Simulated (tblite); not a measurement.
C5H12Si.
Geometry (GFN2-xTB, Å), atoms numbered from 1 in this order:
```
atom  x, y, z in Å
C1    -3.2000   -0.2969    0.8550
C2    -2.2389   -0.6138    0.0084
C3    -1.1365    0.3064   -0.4058
C4     0.2363   -0.2535   -0.0159
C5     1.3716    0.6730   -0.4404
Si6    3.0887    0.0113    0.0379
H7    -3.2571    0.6809    1.3055
H8    -3.9731   -0.9935    1.1322
H9    -2.2032   -1.6039   -0.4291
H10   -1.2760    1.2854    0.0583
H11   -1.1668    0.4375   -1.4922
H12    0.2641   -0.3989    1.0668
H13    0.3685   -1.2330   -0.4819
H14    1.3198    0.8247   -1.5213
H15    1.2141    1.6544    0.0131
H16    3.3055   -1.2865   -0.6054
H17    3.1622   -0.1452    1.4920
H18    4.1120    0.9579   -0.4090
```

Computed with GFN2-xTB (tblite): harmonic, unscaled wavenumbers at the GFN2-xTB geometry, gas phase. The method is semi-empirical: single wavenumbers can be off by several per cent or more. Modes of hydrogen on silicon can be 10 to 20 % off. One conformer, not necessarily the lowest.

Harmonic wavenumbers (cm⁻¹): 53.1, 75.9, 102.9, 129.6, 143.6, 275.5, 339.7, 437.3, 510.9, 539.8, 637.7, 735.5, 763.9, 785.8, 789.8, 798.5, 821.0, 894.6, 941.1, 984.0, 1024.0, 1056.1, 1061.3, 1088.0, 1176.8, 1218.9, 1252.9, 1277.0, 1289.7, 1313.4, 1356.6, 1418.8, 1479.5, 1488.6, 1498.5, 1721.1, 2255.8, 2258.9, 2263.4, 2939.3, 2951.7, 2964.5, 2971.9, 2974.9, 2981.0, 3048.3, 3095.9, 3121.7.

A = 11079, B = 872.6, C = 854.4 MHz; mass 100.071 u (most abundant isotopes); point group C1, symmetry number 1.

**Question.** What is the zero-point energy?

**Answer.** Half the sum of the wavenumbers: 32654 cm⁻¹ = 93.36 kcal/mol.

**Question.** Give the ideal-gas entropy at 400 K and 1 bar in the rigid-rotor, harmonic-oscillator model (classical rotation).

**Answer.** Translation 41.21, rotation 28.93, vibration 34.26: S = 104.4 cal/(mol K).

**Question.** And Cp and H(400 K) − H(0)?

**Answer.** Cp = 43.38 cal/(mol K), of which vibrations give 35.43 (their classical limit is 48 R = 95.4); H(400 K) − H(0) = 10.21 kcal/mol without the zero-point energy, 7.03 from vibrations.

**Question.** Which modes carry the vibrational entropy at 400 K?

**Answer.** 53.1 cm⁻¹: 5.28; 75.9 cm⁻¹: 4.57; 102.9 cm⁻¹: 3.97; 129.6 cm⁻¹: 3.52; 143.6 cm⁻¹: 3.32; 275.5 cm⁻¹: 2.08 cal/(mol K); the other 42 give 11.51 together.

**Question.** How do the functions run with temperature in this model?

**Answer.** 
```json
{"T (K)": "150", "S (cal/(mol K))": "74.9", "Cp (cal/(mol K))": "21.0", "H − H(0) (kcal/mol)": "2.24", "G − H(0) (kcal/mol)": "-9.00", "ln q(vib)": "2.82"}
{"T (K)": "250", "S (cal/(mol K))": "87.5", "Cp (cal/(mol K))": "29.4", "H − H(0) (kcal/mol)": "4.74", "G − H(0) (kcal/mol)": "-17.14", "ln q(vib)": "5.09"}
{"T (K)": "298.15", "S (cal/(mol K))": "93.1", "Cp (cal/(mol K))": "34.0", "H − H(0) (kcal/mol)": "6.26", "G − H(0) (kcal/mol)": "-21.49", "ln q(vib)": "6.15"}
{"T (K)": "600", "S (cal/(mol K))": "125.0", "Cp (cal/(mol K))": "58.2", "H − H(0) (kcal/mol)": "20.45", "G − H(0) (kcal/mol)": "-54.52", "ln q(vib)": "12.81"}
{"T (K)": "900", "S (cal/(mol K))": "151.6", "Cp (cal/(mol K))": "72.8", "H − H(0) (kcal/mol)": "40.28", "G − H(0) (kcal/mol)": "-96.12", "ln q(vib)": "19.21"}
```

q(vib) and H(0) count from the zero-point level.

**Question.** What must be added to the electronic energy to get the Gibbs energy at 400 K and 1 bar?

**Answer.** ZPE + [H(400 K) − H(0)] − T·S = 93.36 + 10.21 − 41.76 = 61.81 kcal/mol.

**Question.** Blend soft modes into free rotors: weight 1/[1 + (100 cm⁻¹/ν̃)⁴] for the oscillator and the rest for a rotor with moment μB/(μ + B), μ = h/(8π²ν), B = 10⁻⁴⁴ kg m². What vibrational entropy results?

**Answer.** 31.34 cal/(mol K) in place of 34.26, which changes −T·S at 400 K by +1.17 kcal/mol.

Hindered rotation and anharmonicity are outside this model. Other conformers, if any are populated, would add a mixing term that is left out. The structure is chiral; the term R ln 2 for an equal mix with its mirror image is left out.

Timing: the GFN2-xTB harmonic vibrations run behind this (18 atoms in its input) took 0.51 s of wall time on one thread of Intel Xeon Platinum 8488C. The host was shared with other jobs, which can slow a run.
